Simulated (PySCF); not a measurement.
Compounds:

A. SMILES CO[Si@@H]1CC[C@@H]1[C@@H](C)F
B. `O(C)[C@@H]1[C@H]([SiH3])[C@H]1OC(F)F`
C. `O=C1C=C(Cl)C(=O)C=C1F`

Spectrum 1. 1H NMR (400 MHz, computed): δ 6.18 (m, 1H), 3.85 (d, 3H), 3.64 (s, 3H), 3.57 (m, 1H), 3.47 (m, 1H), 0.59 (m, 1H). 13C{1H} NMR (computed): δ 125.9 (CH), 63.8 (CH), 61.2 (CH), 60.0 (CH3), 10.6 (CH).

Spectrum 2. 1H NMR (400 MHz, computed): δ 5.54 (m, 1H), 4.96 (m, 1H), 3.90 (s, 3H), 1.85 (m, 1H), 1.82 (m, 1H), 1.77 (m, 1H), 1.55 (m, 1H), 1.31 (m, 3H), 1.24 (m, 1H). 13C{1H} NMR (computed): δ 95.2 (CH), 53.7 (CH3), 48.8 (CH), 22.9 (CH3), 18.8 (CH2), 18.5 (CH2).

Spectrum 3. 1H NMR (400 MHz, computed): δ 7.02 (m, 1H), 6.62 (m, 1H). 13C{1H} NMR (computed): δ 184.1 (C), 183.1 (C), 170.8 (C), 158.3 (C), 136.6 (CH), 120.3 (CH).

Relativity neglected, rapidly exchanging positions averaged, one computed conformer, no solvent. Structure optimised with GFN2-xTB; GIAO PBE0/pcSseg-1 shieldings; PySCF 2.14.

Referencing at the same level of theory: 1H and 13C against TMS. Splittings of carbon signals by F and P are missing where no couplings were computed. Where no couplings were computed, multiplicities follow the n + 1 count of equivalent neighbours, and m marks all less simple cases (inequivalent or close neighbours, rings, F or P nearby). Shifts are as computed. Against solution values, carbons near 30 ppm lie about +3 ppm off and those near 130 ppm about +5 ppm; carbons on Cl a further +6 ppm. Of 1309 compounds with measured shifts, 239 miss one by over three times the rms of a fit or turn the order of signals round; such compounds aren't used in these exercises. Carbons bonded to Cl come out too deshielded.

**Question.** Match each spectrum to its structure.

**Answer.** 1–B, 2–A, 3–C.

- Spectrum 1 (B): 5 13C signals; δC 125.9 is an sp3 CH bonded to 2 F and O; δC 63.8 is a three-membered-ring carbon.
- Spectrum 2 (A): 6 13C signals; δC 95.2 is an sp3 CH bonded to F; δC 53.7 is a methyl carbon bonded to O.
- Spectrum 3 (C): 6 13C signals; δC 184.1 is a ketone carbonyl carbon; δC 183.1 is a ketone carbonyl carbon.

Time and hardware: 3 timed runs behind this (PBE0/pcSseg-1 NMR shielding; inputs of 12 to 22 atoms) took 23 to 88 s of wall time each, on one thread of various Arm Neoverse and Intel Xeon processors. The hosts were shared with other jobs.
